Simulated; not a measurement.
The numbers below are computed, except where a source is named.
The mendelevium ion Md4+, configuration [Rn] 5f11 (the NIST ground configuration). Code: a radial shooting solver on a logarithmic mesh with Libxc functionals. Model: Dirac Kohn-Sham, BLYP, spin-unpolarised, spherical densities, finite nucleus; open shells fill j = l - 1/2 first; Fermi nuclear charge, rms radius 5.89 fm (estimated from 0.836 A^(1/3) + 0.57 fm).

Normalised radial functions P(r) = r R(r) (large component), r in bohr:

```
   r/bohr * 6s1/2, o 6p3/2, + 5f7/2 (the largest magnitude, 1.11, reaches the edge; | marks zero, & curves that meet)
 0.000678                             & *
0.0007893                             & *
0.0009189                             & *
 0.001078                             & *
 0.001255                             &  *
 0.001461                             &  *
 0.001701                             &  *
 0.001997                             &  *
 0.002324                             &  *
 0.002706                             &   *
 0.003175                             &   *
 0.003697                             &   *
 0.004304                             +o  *
  0.00505                             +o  *
 0.005879                             +o *
 0.006844                             +o *
 0.007968                             +o *
  0.00935                             + &
  0.01089                             +*o
  0.01267                             &  o
  0.01487                            *+  o
  0.01731                           * +   o
  0.02015                         *   +   o
  0.02365                        *    +   o
  0.02753                        *    +   o
  0.03205                        *    +   o
  0.03732                        *    |+  o
  0.04379                          *  |+ o
  0.05098                            *|&
  0.05935                            o| &
  0.06965                          o  |  + *
  0.08108                        o    |   +  *
  0.09439                       o     |     + *
   0.1108                       o     |     * +
    0.129                         o   |  *      +
   0.1501                           *o|           +
   0.1748                      *      |  o         +
   0.2051                   *         |      o      +
   0.2388                   *         |       o    +
   0.2779                        *    |      o  +
   0.3262                             |  & +
   0.3797                          o+ |          *
   0.4421                    &        |              *
   0.5188             +   o           |            *
   0.6039       +          o          |    *
   0.7031    +                  *o    |
   0.8185   +        *                |  o
   0.9605    &                        |            o
    1.118  *    +                     |                  o
    1.302    *      +                 |                      o
    1.528          *    +             |                      o
    1.778                *  +         |                   o
     2.07                     *+      |              o
    2.429                         &   |         o
    2.828                           & |     o
    3.293                            &|  o
    3.833                            +*o
    4.498                             &
    5.237                             &
    6.096                             &
    7.154                             &
    8.328                             &
```

6s1/2: eigenvalue -106.85 eV, 5 radial nodes at r = 0.0129, 0.0543, 0.140, 0.306, 0.650 bohr, <r> = 1.20 bohr, 90 % of the charge inside 1.71 bohr. 6p3/2: eigenvalue -64.187 eV, 4 radial nodes at r = 0.0554, 0.155, 0.349, 0.772 bohr, <r> = 1.55 bohr, 90 % of the charge inside 2.23 bohr. 5f7/2: eigenvalue -50.897 eV, 1 radial node at r = 0.366 bohr, <r> = 1.02 bohr, 90 % of the charge inside 1.59 bohr.

The run behind this needed 0.2 s (wall time) on one thread (processor not recorded).
